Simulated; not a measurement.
Species: Fr. Configuration: [Rn] 7s1. Method: scalar-relativistic Kohn-Sham, HCTH/407, spin-polarised, spherical densities, finite nucleus; open shells are filled with parallel spins first (spin-orbit coupling, left out, can overturn this in heavy ions); Fermi nuclear charge, rms radius 5.6951 fm; computed with a radial shooting solver on a logarithmic mesh with Libxc functionals.

Normalised radial functions P(r) = r R(r), r in bohr:

```
   r/bohr * 5d down, o 6s up, + 6p down (the largest magnitude, 1.04, reaches the edge; | marks zero, & curves that meet)
0.0006835                             &o
 0.001114                             &o
 0.001829                             & o
 0.002979                             & o
 0.004892                             &  o
 0.007969                             *+ o
  0.01309                             *o+
  0.02132                            o|* +
  0.03501                         o   |  +*
  0.05703                           o |+      *
  0.09365                         +   |    o     *
   0.1526                          +  |  *o
   0.2505               *     o       |     +
   0.4081                     *       |&
   0.6702                   +         |           o         *
    1.092                o            |   +                      *
    1.793       o                     |         *         +
    2.921                     o       |*           +
    4.796                            o*   +
    7.813                             &
    12.83                             &
```

5d down: eigenvalue -58.685 eV, 2 radial nodes at r = 0.168, 0.469 bohr, <r> = 1.03 bohr, 90 % of the charge inside 1.52 bohr. 6s up: eigenvalue -28.809 eV, 5 radial nodes at r = 0.0170, 0.0690, 0.177, 0.394, 0.879 bohr, <r> = 1.76 bohr, 90 % of the charge inside 2.52 bohr. 6p down: eigenvalue -12.399 eV, 4 radial nodes at r = 0.0640, 0.183, 0.427, 1.01 bohr, <r> = 2.26 bohr, 90 % of the charge inside 3.33 bohr.

The run behind this took 0.55 s (wall time) on one thread (processor not recorded).
